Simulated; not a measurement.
A geometry optimisation was started from the structure below. Hf3O, start arrangement: rhombus, atoms in the order Hf-O-Hf-Hf.

```xyz
4

Hf     0.0000     1.5564     0.0000
O      2.7081     0.0000     0.0000
Hf     0.0000    -1.5564     0.0000
Hf    -2.7081     0.0000     0.0000
```
Charge 0, spin multiplicity 1.

### Question
Describe the outcome of relaxing it with PBE0-D3(BJ)/def2-TZVP with def2 ECPs, restricted.

### Answer
After 10 energy evaluations the energy has fallen by 204.0 kcal/mol and the atoms rearrange to a network that is planar, 5 bonds (1 Hf with 2 neighbours, 2 Hf with 3 neighbours, 1 O with 2 neighbours). Against the start: Newly counted as bonds: Hf1–O2 (3.12 → 1.91 Å), O2–Hf3 (3.12 → 1.91 Å). The end point (C2v): first-order saddle, 50i cm⁻¹. The lowest imaginary mode moves mainly O2. The symmetry of the start probably held the run here.
Followed downhill from there, the structure relaxes by a further 0.90 kcal/mol and now the bonds are those of the previous point: three-dimensional, 5 bonds (1 Hf with 2 neighbours, 2 Hf with 3 neighbours, 1 O with 2 neighbours) (now against before: Hf–Hf 2.73/2.78 against 2.76/2.85 Å; Hf–Hf–Hf–O torsions 26/141° against 0/180°). The end point (Cs): minimum.

Final geometry:
```xyz
4

Hf     0.3049     1.3664    -0.2164
O      1.4812     0.0000     0.4597
Hf     0.3049    -1.3664    -0.2164
Hf    -2.0910     0.0000     0.1551
```

Spin–orbit coupling is left out, which matters for heavy atoms. The multiplicity was held at 1; other spin states were not compared, and one may lie lower. Bonds are judged by distance (1.2 times the sum of covalent radii, 1.32 for bridging hydrogen, 1.5 where pieces are held stiffly; atoms across a flat four-ring of two O, N, S or halogen bridges, and doubly bridged s-block atoms, are not joined).
